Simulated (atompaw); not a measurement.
## What the settings do to the PAW (atompaw) potential of americium

Base potential:

atompaw 4.2.0.5 input, output lines left out:

```
Am 95
GGA-PBE scalarrelativistic loggrid 2001 logderivrange -6 5 276
7 7 6 5 0 0
7 1 0
6 2 0
5 3 7
0 0 0
c
c
c
c
c
v
v
c
c
c
c
v
v
c
c
c
v
c
c
2
3.00 2.90 2.35 2.50
n
n
y
0.6
n
custom polynom gramschmidtortho besselshape
3 0 ultrasoft
1.90
3.00
2.30
3.00
3.00
3.00
```

All-electron outer shells of the reference configuration (PBE, scalar-relativistic, ld1.x):

| shell | level (eV) | outermost node (bohr) | outermost maximum (bohr) |
| --- | --- | --- | --- |
| 5d | -111.16 | 0.41 | 0.75 |
| 6s | -50.82 | 0.73 | 1.26 |
| 6p | -22.86 | 0.83 | 1.52 |
| 7s | -3.88 | 1.66 | 3.43 |
| 5f | -2.53 | 0.41 | 0.96 |
| 6d | -1.18 | 1.01 | 2.45 |
| 7p | -0.94 | 2.15 | 5.12 |

Cutoffs, loose and tight: the cutoffs (Ry, on a coarse ladder) from which the occupation-weighted sum of valence levels, in a spherical-Bessel basis at the reference potential, stays within 10 and 1 mRy of its value at 400 Ry. They see the waves, projectors and local potential, not the compensation charge or the core. A dash means not determined.

A true bound ghost makes a file unfit for plane-wave use even where its test errors are small: the radial tests pick states by their node count and pass the ghost by.

```tsv
change	outcome	cutoff, loose	cutoff, tight	bound ghosts
base	generated	18 Ry	25 Ry	s, p, d
wave 6d channel at 0.6 Ry: rc 3.00 bohr becomes 6d channel at 0.29 Ry: rc 3.00 bohr	generated	18 Ry	25 Ry	s, p, d
core correction smooth core density matched at 1.88 bohr	generated	18 Ry	25 Ry	s, p, d
waves 6s (bound); 7s (bound); 6p (bound); 7p (bound); 6d (bound); 6d channel at 0.6 Ry; augmentation besselshape compensation charge, radius 2.90 bohr; PAW radius 3.00 bohr; waves and projectors: bloechl	failed: atompaw: terminating projector 1016	–	–	–
augmentation besselshape compensation charge, radius 2.90 bohr; PAW radius 3.00 bohr; waves and projectors: custom polynom vanderbiltortho	generated	18 Ry	25 Ry	s, p, d
wave 7s (bound): rc 3.00 bohr becomes 7s (bound): rc 2.58 bohr	generated	21 Ry	25 Ry	s, p, d
local potential troulliermartins scheme with l = 3 at 0 Ry, radius 2.35 bohr	failed: atompaw: The overlap operator has at least one negative eigenvalue!	–	–	–
wave 6d channel at 0.6 Ry: rc 3.00 bohr becomes 6d channel at 0.6 Ry: rc 1.92 bohr	generated	18 Ry	25 Ry	s, p, d
core [Xe] 4f14 5d10 6s2, valence charge 15; reference 5f6 6p6 6d0 7s0 7p0; waves now 7s (bound): rc 2.60 bohr; 7s channel at -0.8 Ry: rc 2.25 bohr; 6p (bound): rc 2.60 bohr; 7p (bound): rc 2.60 bohr; 6d (bound): rc 2.30 bohr; 6d channel at 0.25 Ry: rc 2.30 bohr; 5f (bound): rc 2.60 bohr; 5f channel at 2.45 Ry: rc 2.60 bohr; local potential ultrasoft scheme with l = 4 at 0 Ry, radius 2.05 bohr; core correction smooth core density matched at 2.35 bohr; augmentation besselshape compensation charge, radius 2.05 bohr; PAW radius 2.60 bohr; waves and projectors: custom polynom gramschmidtortho	generated	25 Ry	35 Ry	s
```

**Question.** What comes out with this change to the base: all radii scaled by about 0.87 (s 1.64, p 2.00, d 2.60 bohr); local potential ultrasoft scheme with l = 3 at 0 Ry, radius 2.04 bohr; augmentation besselshape compensation charge, radius 2.52 bohr; PAW radius 2.60 bohr; waves and projectors: custom polynom gramschmidtortho; core correction smooth core density matched at 2.16 bohr?

**Answer.** outcome: generated; cutoff, loose: 35 Ry; cutoff, tight: 40 Ry; bound ghosts: s, p, f.

Timing: 10 timed runs behind this (2 unconverged or failed) lasted 15 to 26 s of wall time each (median 22 s), on one thread (processor not recorded).
